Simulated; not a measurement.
Starting geometry of a relaxation: [SnBr3]+ (intended: SMILES [Br][Sn+]([Br])[Br]), positions of Sn1 and Br4 exchanged.

```xyz
4

Sn     2.0582    -0.7148     1.2905
Br    -2.0007    -1.5250    -0.1601
Br    -0.0668     2.2371    -1.1377
Br     0.0093     0.0026     0.0074
```
Charge +1, spin multiplicity 1.

Task: What does the optimisation end at, by PBE0/def2-TZVP with def2 ECPs, restricted?

Result: After 24 energy evaluations the energy has fallen by 89.3 kcal/mol and it rearranges. Against the start: No longer counted as bonds: Br2–Br4 (2.53 → 3.58 Å). Newly counted as bonds: Sn1–Br2 (4.39 → 2.45 Å). The end point (Cs): minimum.

Final geometry:
Bond lengths (Å): Sn1–Br2 2.446, Sn1–Br4 2.866, Br3–Br4 2.286; angles (°): Br2–Sn1–Br4 84.2, Sn1–Br4–Br3 106.6.

Another start of this set ends 22.6 kcal/mol lower at this level (the intended structure, SMILES [Br][Sn+]([Br])[Br]; D3h). Bonds are judged by distance (1.2 times the sum of covalent radii, 1.32 for bridging hydrogen, 1.5 where pieces are held stiffly; atoms across a flat four-ring of two O, N, S or halogen bridges, and doubly bridged s-block atoms, are not joined).
